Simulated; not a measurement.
Reactions of FH4N2OV (`[NH]=[V]([NH2])([OH])[F]`).

Calculated with an electronic-structure code (gas phase, PBE0-D4/def2-TZVP geometries, no zero-point term in ΔE). CBS: MP2 limit from def2 TZ/QZ plus the TZ coupled-cluster correction, frozen cores. This one scheme is used for every species. Functionals use def2-TZVPP. For V outer-core shells are correlated without core-valence functions, which leaves a few kJ/mol of doubt a bond. Scalar relativity is left out up to krypton. Each species was taken in one conformer, which may not be the lowest.

```csv
reaction,CCSD/CBS(def2) (kJ/mol),PBE0-D4 (kJ/mol),CCSD(T)/CBS(def2) (kJ/mol)
`[NH]=[V]([NH2])([OH])[F]` + H₂O → `[NH]=[V]([NH2])([OH])[OH]` + H–F,36,40,33
`[NH]=[V]([NH2])([OH])[F]` + `CC[SiH2]O` → `[NH]=[V]([NH2])([OH])[OH]` + `CC[SiH2]F`,-12,-4,-14
`[NH]=[V]([NH2])([OH])[F]` + `N[SiH](O)Cl` → `[NH]=[V]([OH])([OH])[F]` + `N[SiH](N)Cl`,7,1,6
`[NH]=[V]([NH2])([OH])[F]` + `NC1(F)CC1` → `[NH]=[V]([NH2])([NH2])[F]` + `OC1(F)CC1`,61,62,61
`[NH]=[V]([NH2])([OH])[F]` + HCl → `[NH]=[V]([NH2])([OH])[Cl]` + H–F,-6,-3,-11
`[NH]=[V]([NH2])([OH])[F]` + NH₃ → `[NH]=[V]([NH2])([NH2])[OH]` + H–F,82,90,79
`[NH]=[V]([NH2])([OH])[F]` + H–F → `[NH]=[V]([NH2])([F])[F]` + H₂O,-30,-33,-27
`[NH]=[V]([NH2])([OH])[F]` + `C[CH2][Zn][F]` → `[CH3][V](=[NH])([OH])[F]` + `N[CH2][Zn][F]`,131,141,142
`[NH]=[V]([NH2])([OH])[F]` + H₂O → `[NH]=[V]([OH])([OH])[F]` + NH₃,-33,-38,-33
`[NH]=[V]([NH2])([OH])[F]` + NH₃ → `[NH]=[V]([NH2])([NH2])[F]` + H₂O,40,44,40
```

Largest T1 diagnostic: 0.031, for `[CH3][V](=[NH])([OH])[F]`, so its coupled-cluster energy is less sure.

Wall times of runs on species here (2 to 12 atoms): PBE0-D4/def2-TZVPP single point (20 runs), 0.15 to 11 s each on 2 to 4 threads; PBE0-D4/def2-TZVP vibrational analysis (17 runs), 0.8 s to 7.5 min each on 2 to 4 threads, plus one NVIDIA H100 GPU for one of the runs. They ran on various AMD EPYC, Arm Neoverse and Intel Xeon processors (where recorded). Some hosts and some GPUs were shared, so the times are rough. The program was a development build.
